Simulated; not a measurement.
Isolated molecules relaxed with PBE0-D4/def2-TZVP; ΔE leaves out vibrations. CBS: MP2 limit from def2 TZ/QZ plus the TZ coupled-cluster correction, frozen cores. This one scheme is used for every species. DFT in def2-TZVPP. B3LYP here is the variant with VWN-RPA as its local correlation; programs differ in this. One conformer a species, not always the lowest.

`CB(C)C=S` + `C=C=N` → `C=C=NB(C)C` + `C=S`  (ligand exchange at a B–C bond)

Task: Is it downhill or uphill in electronic energy at CCSD(T)/CBS, and by how much? (Estimate.)

Result: Computed: Downhill: ΔE = -92.8 kJ/mol.

Task: What do these levels give: ωB97X-V, B3LYP, SCS-MP2/def2-TZVPP, HF/def2-QZVPP, MP2/def2-QZVPP, HF/CBS(def2)? (Best estimate.)

Result: Computed: ωB97X-V -90.0, B3LYP -101.0, SCS-MP2/def2-TZVPP -97.5, HF/def2-QZVPP -99.1, MP2/def2-QZVPP -97.0, HF/CBS(def2) -99.2 kJ/mol.

Largest T1 diagnostic among the species: 0.016.

The D4 term adds +3.9 kJ/mol with B3LYP and +2.0 kJ/mol with PBE0; it sums over pairs of atoms, weighted by their polarisabilities, and B3LYP, whose exchange is more repulsive, gets the larger term.

Wall-clock times of runs on species here (4 to 14 atoms): PBE0-D4/def2-TZVPP single point (4 runs), 0.6 to 3.8 s each; CCSD(T)/def2-TZVPP single point (4 runs), 1.8 s to 19 min each. They ran on 2 to 4 threads of Arm Neoverse V1 or Arm Neoverse V2. The hosts were shared with other jobs. The program was a development build.
